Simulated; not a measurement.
One composition, many first guesses: C4H7, drawn as [CH]=C(C)C. Multiplicity 2 throughout.

Atoms are numbered as in this geometry, which each start damages in one way:

```xyz
11

C     -0.6461     1.5722     0.1539
C     -0.1087     0.4001     0.0399
C      1.3785     0.1735    -0.0069
C     -0.9228    -0.8831    -0.0639
H     -1.6148     2.0100     0.2051
H      1.9164     1.0950     0.1961
H      1.6678    -0.5761     0.7288
H      1.6675    -0.1892    -0.9926
H     -1.9852    -0.6682    -0.1443
H     -0.6023    -1.4445    -0.9388
H     -0.7503    -1.4897     0.8228
```
Charge 0, spin multiplicity 2.

The numbers are results of PBE-D3(BJ)/def2-TZVP, unrestricted, not measurements.

```
                            start  first stationary point  final structure  point group  ΔE (kcal/mol)
-  ------------------------------  ----------------------  ---------------  -----------  -------------
A  all coordinates scaled by 1.25                 minimum       same bonds           Cs            0.0
B  all coordinates scaled by 0.88                 minimum       same bonds           Cs            0.0
C   bond C3-H6 stretched by 1.4 A                 minimum       same bonds           Cs            0.0
D  bond C4-H10 stretched by 1.4 A                 minimum       same bonds           Cs            0.0
```

ΔE is the electronic energy of the final structure above the lowest one found. Bonds are judged by distance (1.2 times the sum of covalent radii, 1.32 for bridging hydrogen, 1.5 where pieces are held stiffly; atoms across a flat four-ring of two O, N, S or halogen bridges, and doubly bridged s-block atoms, are not joined). A few starts can't show that the lowest structure is among them.
